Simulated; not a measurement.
Ac63+, 26 electrons, occupied as [Ar] 3d8 (the NIST ground configuration). Method: scalar-relativistic Kohn-Sham, r2SCAN, spin-polarised, spherical densities, finite nucleus; open shells are filled with parallel spins first (spin-orbit coupling, left out, can overturn this in heavy ions); meta-GGA in the generalised Kohn-Sham scheme; Fermi nuclear charge, rms radius 5.6697 fm; computed with a radial shooting solver on a logarithmic mesh with Libxc functionals.

Unscreened Slater integrals over Kohn-Sham orbitals (hartree). They are taken over the spin-up orbitals.

| integral | value |
|---|---|
| F0(3d,3d) | 6.5755 |
| F2(3d,3d) | 3.3879 |
| F4(3d,3d) | 2.1890 |
| F0(3d,3p) | 6.1358 |
| F2(3d,3p) | 2.9488 |
| G1(3d,3p) | 3.1721 |
| G3(3d,3p) | 2.1168 |
| F0(3d,3s) | 6.1807 |
| G2(3d,3s) | 2.5627 |
| F0(3p,3p) | 5.8861 |
| F2(3p,3p) | 2.9357 |
| F0(3p,3s) | 5.9122 |
| G1(3p,3s) | 3.8593 |
| F0(3s,3s) | 5.9517 |

Derived for the open shells (J is the average intra-shell exchange parameter used in DFT+U). 3d: Racah B = F2/49 - 5 F4/441 = 0.04432 hartree, C = 35 F4/441 = 0.1737 hartree, C/B = 3.92, F4/F2 = 0.646, J = (F2 + F4)/14 = 0.3983 hartree.

Time and hardware: the calculation behind this took 0.12 s on one thread (processor not recorded).
